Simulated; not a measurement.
Reactions of CH7ClOSSi2, SMILES `CO[SiH2]S[SiH2]Cl`.

Calculated with an electronic-structure code (gas phase, PBE0-D4/def2-TZVP geometries, no zero-point term in ΔE). CCSD(T)/CBS is the MP2 limit (def2-TZVPP, def2-QZVPP) plus CCSD(T) − MP2 in def2-TZVPP, frozen cores. This one scheme is used for every species, atoms too. Double bonds are as drawn, so ΔE can hold a change between cis and trans. DFT in def2-TZVPP. Open shells (•) are unrestricted, without spin–orbit coupling. Spin–orbit coupling would lower the free atoms: a little for C, Cl, O, S, Si. Bonds to Ge are less sure, by a few kJ/mol each and by 10 to 20 or more in all where they break to atoms, as the def2 sets lack core-valence functions. Scalar relativity is left out up to krypton. One conformer a species, not always the lowest.

```json
{"reaction": "`CO[SiH2]S[SiH2]Cl` + `CO[SiH](F)OC` → `CO[SiH](F)O[SiH2]Cl` + `CO[SiH2]SC`", "r2SCAN-D4 (eV)": "-0.98", "MP2/CBS(def2) (eV)": "-1.05", "CCSD/CBS(def2) (eV)": "-1.06", "ωB97M-V (eV)": "-0.99", "CCSD(T)/CBS(def2) (eV)": "-1.03"}
{"reaction": "`CO[SiH2]S[SiH2]Cl` + `O[SiH](O)C[SiH](F)F` → `O[SiH](O)C[SiH2]Cl` + `CO[SiH2]S[SiH](F)F`", "r2SCAN-D4 (eV)": "0.01", "MP2/CBS(def2) (eV)": "0.01", "CCSD/CBS(def2) (eV)": "0.00", "ωB97M-V (eV)": "0.00", "CCSD(T)/CBS(def2) (eV)": "0.01"}
{"reaction": "`CO[SiH2]S[SiH2]Cl` + `O[SiH](O)O` → `CO[SiH2]O[SiH](O)O` + `S[SiH2]Cl`", "r2SCAN-D4 (eV)": "-0.59", "MP2/CBS(def2) (eV)": "-0.55", "CCSD/CBS(def2) (eV)": "-0.66", "ωB97M-V (eV)": "-0.61", "CCSD(T)/CBS(def2) (eV)": "-0.62"}
{"reaction": "`CO[SiH2]S[SiH2]Cl` → C• + Cl• + 7 H• + O• + S• + 2 Si•", "r2SCAN-D4 (eV)": "46.57", "MP2/CBS(def2) (eV)": "47.23", "CCSD/CBS(def2) (eV)": "45.88", "ωB97M-V (eV)": "46.66", "CCSD(T)/CBS(def2) (eV)": "46.55"}
{"reaction": "`CO[SiH2]S[SiH2]Cl` + `BB(C)C` → `CO[SiH2]S[SiH3]` + `BB(C)CCl`", "r2SCAN-D4 (eV)": "1.66", "MP2/CBS(def2) (eV)": "1.72", "CCSD/CBS(def2) (eV)": "1.65", "ωB97M-V (eV)": "1.64", "CCSD(T)/CBS(def2) (eV)": "1.64"}
{"reaction": "`CO[SiH2]S[SiH2]Cl` + `[OH][GeH3]` → `CO[SiH2][O][GeH3]` + `S[SiH2]Cl`", "r2SCAN-D4 (eV)": "-0.51", "MP2/CBS(def2) (eV)": "-0.48", "CCSD/CBS(def2) (eV)": "-0.59", "ωB97M-V (eV)": "-0.53", "CCSD(T)/CBS(def2) (eV)": "-0.54"}
{"reaction": "`CO[SiH2]S[SiH2]Cl` + `O[SiH](O)/C=C\\[SiH2]F` → `O[SiH](O)/C=C\\[SiH2]Cl` + `CO[SiH2]S[SiH2]F`", "r2SCAN-D4 (eV)": "0.00", "MP2/CBS(def2) (eV)": "0.01", "CCSD/CBS(def2) (eV)": "0.00", "ωB97M-V (eV)": "0.01", "CCSD(T)/CBS(def2) (eV)": "0.01"}
{"reaction": "`CO[SiH2]S[SiH2]Cl` + `O[Si](O)(F)CF` → `CO[SiH](F)S[SiH2]Cl` + `C[Si](O)(O)F`", "r2SCAN-D4 (eV)": "-2.86", "MP2/CBS(def2) (eV)": "-3.01", "CCSD/CBS(def2) (eV)": "-2.90", "ωB97M-V (eV)": "-2.82", "CCSD(T)/CBS(def2) (eV)": "-2.89"}
{"reaction": "`CO[SiH2]S[SiH2]Cl` + `FC(F)(F)[SiH3]` → `FC(F)(F)[SiH2]Cl` + `CO[SiH2]S[SiH3]`", "r2SCAN-D4 (eV)": "0.05", "MP2/CBS(def2) (eV)": "0.08", "CCSD/CBS(def2) (eV)": "0.05", "ωB97M-V (eV)": "0.06", "CCSD(T)/CBS(def2) (eV)": "0.06"}
{"reaction": "`CO[SiH2]S[SiH2]Cl` + `O[SiH](O)S` → `O[SiH](O)S[SiH2]Cl` + `CO[SiH2]S`", "r2SCAN-D4 (eV)": "0.00", "MP2/CBS(def2) (eV)": "0.02", "CCSD/CBS(def2) (eV)": "0.00", "ωB97M-V (eV)": "0.01", "CCSD(T)/CBS(def2) (eV)": "0.01"}
```

Largest T1 diagnostic: 0.013, for `FC(F)(F)[SiH3]`.

Wall-clock times of runs on species here (6 to 15 atoms): PBE0-D4/def2-TZVPP single point (26 runs), 0.4 to 15 s each on 2 to 4 threads, plus one NVIDIA H100 GPU for 13 of the runs; wB97M-V/def2-TZVPP single point (26 runs), 1.3 to 39 s each on 2 to 4 threads, plus one NVIDIA H100 GPU for 13 of the runs; MP2/def2-QZVPP single point (23 runs), 3.5 to 33 s each on 2 to 4 threads, plus one NVIDIA H100 GPU for 14 of the runs; CCSD(T)/def2-TZVPP single point (26 runs), 2 s to 5.7 min each on 2 to 4 threads, plus one NVIDIA H100 GPU for 16 of the runs; CCSD(T)/def2-QZVPP single point (3 runs), 14 to 29 s each on 2 to 4 threads, plus one NVIDIA H100 GPU for 2 of the runs; PBE0-D4/def2-TZVP vibrational analysis (13 runs), 11 s to 3.7 min each on 2 to 4 threads, plus one NVIDIA H100 GPU for 4 of the runs. They ran on various AMD EPYC, Arm Neoverse and Intel Xeon processors (where recorded). Some hosts and some GPUs were shared, so the times are rough. The program was a development build.
